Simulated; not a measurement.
Reaction (formal exchange of groups at the Sb–N bond): `[CH3][Sb]([NH2])[OH]` + `[GaH3]` → `[CH3][Sb]([OH])[GaH2]` + NH₃

Isolated molecules relaxed with PBE0-D4/def2-TZVP; ΔE leaves out vibrations. CBS: MP2 limit from def2 TZ/QZ plus the TZ coupled-cluster correction, frozen cores. This one scheme is used for every species. DFT in def2-TZVPP. Elements past krypton have def2 core potentials. For Ga, Sb outer-core shells are correlated without core-valence functions, which leaves a few kJ/mol of doubt a bond. Scalar relativity is left out up to krypton. Each species was taken in one conformer, which may not be the lowest.

| level | ΔE (kJ/mol) | difference from CCSD(T)/CBS |
| --- | --- | --- |
| revPBE-D4 | -47.6 | -7.0 |
| CAM-B3LYP-D4 | -35.2 | 5.4 |
| ωB97M-V | -36.9 | 3.7 |
| PBE-QIDH | -43.1 | -2.5 |
| r2SCAN0 | -43.4 | -2.8 |
| LC-ωPBE | -33.6 | 7.0 |
| RPA@PBE/def2-TZVPP | -35.9 | 4.7 |
| MP2/def2-TZVPP | -38.7 | 1.9 |
| MP2/def2-QZVPP | -38.3 | 2.3 |
| MP2/CBS(def2) | -40.1 | 0.5 |
| CCSD(T)/CBS | -40.6 | 0 |

Largest T1 diagnostic among the species: 0.014.

In def2-TZVPP, CCSD(T) changes the Hartree–Fock value by −6.4 kJ/mol (the triples alone add −0.7 kJ/mol) and MP2 changes it by −5.8 kJ/mol. At CCSD(T), def2-SVP lies −9.9 kJ/mol from the extrapolated value and def2-TZVPP +1.4 kJ/mol.

CCSD(T)/CBS has its own doubt, a few kJ/mol and more with outer-core shells, so smaller differences from it don't rank the levels.

Wall-clock times of runs on species here (4 to 10 atoms): revPBE-D4/def2-TZVPP single point (4 runs), 0.56 to 2 s each; LC-wPBE/def2-TZVPP single point (3 runs), 0.75 to 2.7 s each; PBE0-D4/def2-TZVP relaxation (4 runs), 2.3 to 64 s each; CCSD(T)/def2-TZVPP single point (4 runs), 1.6 s to 4.4 min each. They ran on 2 to 4 threads of various AMD EPYC and Arm Neoverse processors (where recorded). Some hosts were shared with other jobs. The program was a development build.
